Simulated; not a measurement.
Spin polarisation of the 6d3 shell in Sg2+. Start: [Rn] 5f14 6d(up 1.5, down 1.5) 7s(up 0.5, down 0.5); electrons of 6d are moved from spin down to spin up, other shells keep equal spins. Method: scalar-relativistic Kohn-Sham, r2SCAN, spin-polarised, spherical densities, finite nucleus; meta-GGA in the generalised Kohn-Sham scheme; Fermi nuclear charge, rms radius of each element as measured or else 0.836 A^(1/3) + 0.57 fm; computed with a radial shooting solver on a logarithmic mesh with Libxc functionals.

moment (Bohr magnetons)  E - E(0) (eV)  e(6d up) (eV)  e(6d down) (eV)  7s down minus up (eV)  5f down minus up (eV)
0                                0.000        -20.108          -20.108                 0.000                 0.000
0.75                            -0.122        -20.419          -19.770                  0.530                  0.095
1.5                             -0.488        -20.704          -19.398                  1.075                  0.189
2.25                            -1.104        -20.965          -18.979                  1.655                  0.285
3                               -1.987        -21.204          -18.456                  2.225                  0.381

At moment 3 the spin-polarisation energy is -1.987 eV and the 6d exchange splitting 2.749 eV, that is 0.916 eV per Bohr magneton; E = -I m^2/4 would give I = 0.883 eV.

Run times: 5 timed runs behind this needed 0.41 to 0.46 s of wall time each (median 0.42 s), on one thread (processor not recorded).
